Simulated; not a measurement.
CH5NOSi2 can be A, `O[SiH]1C=N[SiH2]1`, or B, `[SiH3]OC1=N[SiH2]1`.

Computed with an electronic-structure code on PBE0-D4/def2-TZVP structures; ΔE is electronic, products minus reactants. CCSD(T)/CBS is the MP2 limit (def2-TZVPP, def2-QZVPP) plus CCSD(T) − MP2 in def2-TZVPP, frozen cores. Functionals use def2-TZVPP. Each species was taken in one conformer, which may not be the lowest.

(1) Which is lower in electronic energy at CCSD(T)/CBS, and by how much? (Estimate.)

(2) Give E(B) − E(A) in kcal/mol with CCSD(T)/def2-TZVPP, r2SCAN-D4, HF/def2-TZVPP, B2PLYP, PBE0-D4, PBE-D4, MP2/def2-TZVPP. (An estimate is asked.)

Largest T1 diagnostic: 0.015.

## Answers

(1) Computed: A, by 23.1 kcal/mol.

(2) The calculation gave: CCSD(T)/def2-TZVPP 21.7, r2SCAN-D4 20.3, HF/def2-TZVPP 19.1, B2PLYP 20.3, PBE0-D4 23.2, PBE-D4 22.4, MP2/def2-TZVPP 20.6. None reverses the order clearly.

In def2-TZVPP, CCSD(T) changes the Hartree–Fock value by +2.7 kcal/mol (the triples alone add −0.1 kcal/mol) and MP2 changes it by +1.5 kcal/mol. From PBE to PBE0 (25 % exact exchange), in def2-TZVPP and without D4, E(B) − E(A) moves by +0.8 kcal/mol.

Wall-clock times of runs on species here (10 atoms): PBE-D4/def2-TZVPP single point (2 runs), 2.5 to 3.7 s each; CCSD(T)/def2-TZVPP single point (2 runs), 2.1 to 2.4 min each. They ran on 4 threads of Arm Neoverse V1. The hosts were shared, and the program was a development build.
